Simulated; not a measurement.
All-electron atom: Lr69+ in [Ar] 3d10 4s2 4p4 (the NIST ground configuration).

Calculated with a radial shooting solver on a logarithmic mesh with Libxc functionals: Dirac Kohn-Sham, PBE, spin-unpolarised, spherical densities, finite nucleus; open shells fill j = l - 1/2 first; Fermi nuclear charge, rms radius 5.95 fm (estimated from 0.836 A^(1/3) + 0.57 fm).

Energy parts (hartree):
| part | energy |
|---|---|
| total | -33409.4317 |
| kinetic | 45243.1772 |
| electron-nucleus | -83398.7064 |
| Hartree | 5155.5308 |
| exchange-correlation | -409.4333 |

Orbitals (lengths in bohr, moments of r in powers of bohr; r(max) is where P^2 peaks):
[
 {"orbital": "1s1/2", "occ.": "2", "eigenvalue (hartree)": "-5799.074", "r(max)": "0.006496", "<r^2>": "0.0001871", "<1/r>": "152.6", "<r^4>": "1.047e-07", "small-component weight": "1.67e-01"},
 {"orbital": "2s1/2", "occ.": "2", "eigenvalue (hartree)": "-1265.813", "r(max)": "0.04043", "<r^2>": "0.002691", "<1/r>": "39.78", "<r^4>": "0.00001322", "small-component weight": "4.04e-02"},
 {"orbital": "2p1/2", "occ.": "2", "eigenvalue (hartree)": "-1233.436", "r(max)": "0.02769", "<r^2>": "0.001794", "<1/r>": "39.92", "<r^4>": "7.212e-06", "small-component weight": "4.07e-02"},
 {"orbital": "2p3/2", "occ.": "4", "eigenvalue (hartree)": "-981.6887", "r(max)": "0.03815", "<r^2>": "0.002937", "<1/r>": "26.06", "<r^4>": "0.00001698", "small-component weight": "3.26e-02"},
 {"orbital": "3s1/2", "occ.": "2", "eigenvalue (hartree)": "-445.4413", "r(max)": "0.1142", "<r^2>": "0.01706", "<1/r>": "14.48", "<r^4>": "0.0004415", "small-component weight": "1.45e-02"},
 {"orbital": "3p1/2", "occ.": "2", "eigenvalue (hartree)": "-430.7565", "r(max)": "0.1047", "<r^2>": "0.01505", "<1/r>": "14.42", "<r^4>": "0.0003617", "small-component weight": "1.45e-02"},
 {"orbital": "3p3/2", "occ.": "4", "eigenvalue (hartree)": "-368.8083", "r(max)": "0.1245", "<r^2>": "0.02053", "<1/r>": "10.73", "<r^4>": "0.0006510", "small-component weight": "1.22e-02"},
 {"orbital": "3d3/2", "occ.": "4", "eigenvalue (hartree)": "-346.7119", "r(max)": "0.09458", "<r^2>": "0.01506", "<1/r>": "10.60", "<r^4>": "0.0003904", "small-component weight": "1.20e-02"},
 {"orbital": "3d5/2", "occ.": "6", "eigenvalue (hartree)": "-334.8952", "r(max)": "0.09962", "<r^2>": "0.01646", "<1/r>": "9.959", "<r^4>": "0.0004567", "small-component weight": "1.15e-02"},
 {"orbital": "4s1/2", "occ.": "2", "eigenvalue (hartree)": "-216.6647", "r(max)": "0.2412", "<r^2>": "0.06645", "<1/r>": "6.889", "<r^4>": "0.006157", "small-component weight": "6.66e-03"},
 {"orbital": "4p1/2", "occ.": "2", "eigenvalue (hartree)": "-210.0379", "r(max)": "0.2348", "<r^2>": "0.06385", "<1/r>": "6.820", "<r^4>": "0.005795", "small-component weight": "6.58e-03"},
 {"orbital": "4p3/2", "occ.": "2", "eigenvalue (hartree)": "-188.3999", "r(max)": "0.2652", "<r^2>": "0.07964", "<1/r>": "5.520", "<r^4>": "0.008902", "small-component weight": "5.83e-03"}
]

The highest occupied level is 4p3/2 at -5126.6 eV. The density falls to 0.001 e/bohr^3 at r = 0.68 bohr. Summed over all electrons, <r^2> = 0.7463 bohr^2, which gives a Langevin (diamagnetic) susceptibility term of -0.591 x 10^-6 cm^3/mol. The electron density at the nucleus is 1.575e+07 e/bohr^3. For comparison, the ionisation energy in NIST's Atomic Spectra Database is 5160 eV (theoretical). In exact Kohn-Sham theory the highest level is minus the ionisation energy, but local and semilocal functionals leave it too shallow, through self-interaction and a potential that decays too fast; potentials with the right tail come closer.

Beside tabulated values, note that spin-unpolarised runs miss the spin-polarisation part of the exchange energy of open shells.

The calculation behind this took 0.09 s (wall time) on one thread (processor not recorded).
